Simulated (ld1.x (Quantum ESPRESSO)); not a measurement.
## europium (Eu) TM: all-electron and pseudo phase curves

europium, norm-conserving Troullier–Martins (Kleinman–Bylander form), made with ld1.x (Quantum ESPRESSO) 7.5 (PBE, fully relativistic). Core [Kr] 4d10, reference 4f6.5 5s2 5p6 5d0.5 6s2 6p0. Waves: 5s (bound): rc 1.55 bohr; 5p (bound): rc 2.75 bohr; 5d (bound): rc 3.70 bohr; 4f (bound): rc 1.50 bohr. Local part: all-electron potential smoothed inside 3.25 bohr (lloc = -1). Core correction: a·sin(br)/r model core inside 1.30 bohr.

Open shells are filled in proportion to 2j + 1 (rel_dist='average').

Occupied shells without a wave of their own: 6s. They enter only through the test configuration that unscreens the potential, and ld1.x also counts them in the model core charge.

The phase is arctan(r·u′/u) with u = r·R(r), unwrapped; energies in Ry, scanned from -5 to 5 Ry. A pole is an energy at which the radial function vanishes at the test radius. The pseudo phase is shifted by a multiple of π to meet the all-electron one at the reference energy, and phase errors are pseudo minus all-electron; the curves can meet again beyond the range given. Levels narrower than the energy grid can be missing from the lists of poles. n/a: not evaluated, since a narrow level or a reset projector energy made the automatic matching unsafe.

```csv
channel,radius (bohr),reference energy (Ry),"poles, all-electron","poles, pseudo",unbroken range about the reference energy with phases within 0.05 rad,phase error 1 Ry above the reference energy (rad)
s,4.01,-3.41,"0.52, 4.32","0.59, 3.32",n/a,n/a
p1/2,4.01,-2.06,"-2.04, 1.14","-2.04, 1.29",below -0.3,+0.002
p3/2,4.01,-1.77,"-1.75, 1.30","-1.75, 1.42",below -0.1,+0.004
d3/2,4.01,-0.16,"0.06, 2.63","0.06, 2.90",below 0.8,+0.067
d5/2,4.01,-0.15,"0.09, 2.68","0.09, 2.94",below 0.8,+0.058
f5/2,4.01,-0.42,"-0.42, 1.82, 4.83","-0.42, 2.15",below 0.5,+0.093
f7/2,4.01,-0.38,"-0.36, 1.83, 4.84","-0.36, 2.16",below 0.5,+0.121
```

A Bessel basis up to 400 Ry misses an occupied level by 0.04 Ry, so cutoffs and ghosts were not judged. The potential misses its own reference levels by up to 0.3 eV. ld1.x takes every shell without a wave as core, so the model core holds the 6s electrons as well and exchange and correlation see them twice. This cancels in the reference configuration, but the file is broken for other ones, and its errors say nothing about a proper core correction.

Phases in the p1/2 channel:

| E (Ry) | all-electron | pseudo |
| --- | --- | --- |
| -5.00 | 1.455 | 1.455 |
| -4.74 | 1.451 | 1.451 |
| -4.48 | 1.447 | 1.448 |
| -4.22 | 1.443 | 1.443 |
| -3.96 | 1.439 | 1.439 |
| -3.70 | 1.433 | 1.433 |
| -3.44 | 1.427 | 1.428 |
| -3.18 | 1.421 | 1.421 |
| -2.92 | 1.413 | 1.413 |
| -2.66 | 1.403 | 1.403 |
| -2.40 | 1.389 | 1.389 |
| -2.14 | 1.344 | 1.344 |
| -1.88 | -1.752 | -1.752 |
| -1.62 | -1.781 | -1.780 |
| -1.36 | -1.808 | -1.807 |
| -1.10 | -1.844 | -1.842 |
| -0.84 | -1.898 | -1.894 |
| -0.58 | -1.991 | -1.981 |
| -0.32 | -2.194 | -2.160 |
| -0.06 | -2.834 | -2.680 |
| 0.20 | -4.001 | -3.829 |
| 0.46 | -4.433 | -4.364 |
| 0.72 | -4.592 | -4.550 |
| 0.98 | -4.676 | -4.644 |
| 1.24 | -4.734 | -4.704 |
| 1.50 | -4.782 | -4.750 |
| 1.76 | -4.831 | -4.793 |
| 2.02 | -4.892 | -4.839 |
| 2.28 | -4.985 | -4.897 |
| 2.54 | -5.176 | -4.990 |
| 2.80 | -5.801 | -5.186 |
| 3.06 | -7.060 | -5.832 |
| 3.32 | -7.493 | -7.081 |
| 3.58 | -7.641 | -7.499 |
| 3.84 | -7.715 | -7.643 |
| 4.10 | -7.761 | -7.716 |
| 4.36 | -7.793 | -7.761 |
| 4.62 | -7.818 | -7.793 |
| 4.88 | -7.838 | -7.817 |

Time and hardware: the run behind this needed 3.4 s of wall time on one thread (processor not recorded).
